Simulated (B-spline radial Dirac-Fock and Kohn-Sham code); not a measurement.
## Magnetic form factor of the 4f shell of Pa³⁷⁺

System: the Pa³⁷⁺ ion in the configuration 1s2 2s2 2p6 3s2 3p6 3d10 4s2 4p6 4d10 4f8.

The run's input, task.json:

```json
{"items": [{
  "Z": 91,
  "q": 37,
  "cfg": [[1, 0, 2], [2, 0, 2], [2, 1, 6], [3, 0, 2], [3, 1, 6], [3, 2, 10], [4, 0, 2], [4, 1, 6], [4, 2, 10], [4, 3, 8]],
  "A": 231,
  "rrms": 5.6995,
  "do": ["scatter"],
  "s": [0.0, 0.05, 0.1, 0.15, 0.2, 0.25, 0.3, 0.35, 0.4, 0.45, 0.5, 0.6, 0.7, 0.8, 0.9, 1.0, 1.1, 1.2, 1.4, 1.6, 1.8, 2.0, 2.5, 3.0, 3.5, 4.0, 5.0, 6.0],
  "pz": [0, 0.1, 0.14, 0.2, 0.28, 0.39, 0.54, 0.76, 1.1, 1.5, 2.1, 2.9, 4.1, 5.8, 8.1, 11.0, 16.0, 22.0, 31.0, 44.0, 62.0],
  "hv_scatter": [2000, 10000, 20000, 50000, 100000, 200000, 500000, 1000000]
}]}
```

Launch: `python xray_run.py task.json out`

Level of theory: configuration-average Dirac-Fock orbitals; an atomic code on a B-spline grid. ⟨j_K⟩ is the integral of the 4f radial density with the spherical Bessel function j_K(4πsr), s = sin θ/λ.

Hund's rules give S = 3, L = 3, J = 6 for 4f8, so g = 1.500, and the dipole approximation is F = ⟨j0⟩ + C₂⟨j2⟩ with C₂ = (2 − g)/g = 0.333.

```csv
s (Å⁻¹),⟨j0⟩,⟨j2⟩,⟨j4⟩,⟨j6⟩,F (dipole)
0,1.0000,0.0000,0.0000,0.0000,1.0000
0.05,0.9978,0.0009,0.0000,0.0000,0.9981
0.1,0.9912,0.0035,0.0000,0.0000,0.9924
0.15,0.9803,0.0079,0.0000,0.0000,0.9829
0.2,0.9652,0.0138,0.0001,0.0000,0.9698
0.25,0.9461,0.0213,0.0002,0.0000,0.9532
0.3,0.9233,0.0302,0.0004,0.0000,0.9334
0.35,0.8971,0.0402,0.0007,0.0000,0.9105
0.4,0.8677,0.0514,0.0011,0.0000,0.8848
0.45,0.8355,0.0634,0.0018,0.0000,0.8566
0.5,0.8008,0.0760,0.0026,0.0001,0.8262
0.6,0.7258,0.1025,0.0051,0.0002,0.7599
0.7,0.6456,0.1292,0.0088,0.0004,0.6887
0.8,0.5635,0.1546,0.0138,0.0008,0.6150
0.9,0.4820,0.1774,0.0202,0.0015,0.5411
1,0.4036,0.1966,0.0279,0.0025,0.4691
1.1,0.3302,0.2116,0.0365,0.0039,0.4007
1.2,0.2631,0.2220,0.0460,0.0058,0.3371
1.4,0.1509,0.2292,0.0659,0.0113,0.2273
1.6,0.0691,0.2205,0.0847,0.0188,0.1426
```

Radial moments of the shell: ⟨r²⟩ = 0.1201, ⟨r⁴⟩ = 0.02341, ⟨r⁶⟩ = 0.006768 in powers of bohr.

Values without a named source are computed, but for edge energies of neutral atoms, which are taken from tables.
